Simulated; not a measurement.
NbCp2Me(CH2) (C12H15Nb). The state is a singlet with charge 0. Geometry PBE-D4/def2-SVP.

```xyz
28

Nb    0.020   -0.154   -0.056
C    -2.234    0.580   -0.472
C    -1.876    1.121    0.807
C    -1.692    0.036    1.704
C    -1.928   -1.178    0.988
C    -2.287   -0.842   -0.356
H    -2.468    1.159   -1.373
H    -1.746    2.183    1.046
H    -1.406    0.116    2.757
H    -1.847   -2.189    1.401
H    -2.555   -1.543   -1.152
C     2.229    0.133   -1.040
C     2.043    1.244   -0.157
C     0.963    2.022   -0.650
C     0.475    1.396   -1.845
C     1.274    0.241   -2.099
H     2.975   -0.660   -0.920
H     2.623    1.451    0.747
H     0.557    2.929   -0.186
H    -0.340    1.762   -2.479
H     1.169   -0.438   -2.951
C     1.099   -0.460    1.924
H     2.144   -0.778    1.740
H     0.615   -1.273    2.500
H     1.120    0.452    2.560
C     0.305   -2.044   -0.668
H     1.171   -2.387   -1.268
H    -0.404   -2.880   -0.502
```

In the def2 sets Nb takes a core potential, while STO-3G treats all electrons; there is no spin–orbit coupling. HSE06 is defined as in plane-wave codes, on full-range PBE exchange. Single mean-field runs in def2-TZVP are fitted with def2-universal-jkfit. The restricted singlet is unstable towards broken spin symmetry in Hartree–Fock (as tested in another run); at HF/STO-3G, r2SCAN-D4/def2-TZVP, B97M-V/def2-TZVP, PBE0-D4/def2-SVP and others this wasn't settled.

Task: Estimate the orbital energies around the gap (eV) with HF/STO-3G, r2SCAN-D4/def2-TZVP, B97M-V/def2-TZVP, PBE0-D4/def2-SVP, HSE06-D4/def2-TZVP.

Result: 
```tsv
orbital	HF/STO-3G	r2SCAN-D4/def2-TZVP	B97M-V/def2-TZVP	PBE0-D4/def2-SVP	HSE06-D4/def2-TZVP
HOMO−13	-13.26	-9.79	-9.91	-10.96	-10.53
HOMO−12	-13.20	-9.73	-9.88	-10.94	-10.51
HOMO−11	-13.16	-9.69	-9.83	-10.89	-10.46
HOMO−10	-13.06	-9.67	-9.81	-10.86	-10.43
HOMO−9	-12.47	-9.12	-9.19	-10.25	-9.85
HOMO−8	-12.19	-8.94	-9.00	-9.98	-9.62
HOMO−7	-11.91	-8.84	-8.91	-9.88	-9.52
HOMO−6	-9.16	-7.16	-7.25	-8.12	-7.73
HOMO−5	-8.19	-6.77	-6.83	-7.68	-7.28
HOMO−4	-7.89	-6.66	-6.70	-7.55	-7.14
HOMO−3	-7.77	-6.39	-6.43	-7.27	-6.86
HOMO−2	-7.34	-6.22	-6.27	-7.08	-6.66
HOMO−1	-7.29	-5.96	-6.00	-6.83	-6.47
HOMO	-4.66	-4.60	-4.56	-5.34	-4.99
LUMO	6.90	-1.09	-1.07	-0.31	-0.77
LUMO+1	7.44	-0.89	-0.88	-0.07	-0.53
LUMO+2	7.86	-0.59	-0.63	0.22	-0.28
LUMO+3	7.88	-0.47	-0.43	0.39	-0.07
LUMO+4	8.75	0.12	-0.22	0.76	0.06
LUMO+5	9.52	0.36	0.11	1.12	0.45
```

Time and hardware: 5 timed runs behind this (inputs of 28 atoms) took 7 to 14 s of wall time each (median 12 s), on one NVIDIA H100 GPU, with 2 threads of AMD EPYC 7R13. For example: PBE0-D4/def2-SVP single point, 7 s; r2SCAN-D4/def2-TZVP single point, 11 s; B97M-V/def2-TZVP single point, 14 s. Launch command: `dft run in.yaml --threads 2 --pin off --events-out ev --progress --plain --max-ram 32768MiB --backend cuda --devices 0, --max-vram 18GiB`. Each time covers all that its run computed. The hosts and some GPUs were shared, and the program was a development build.
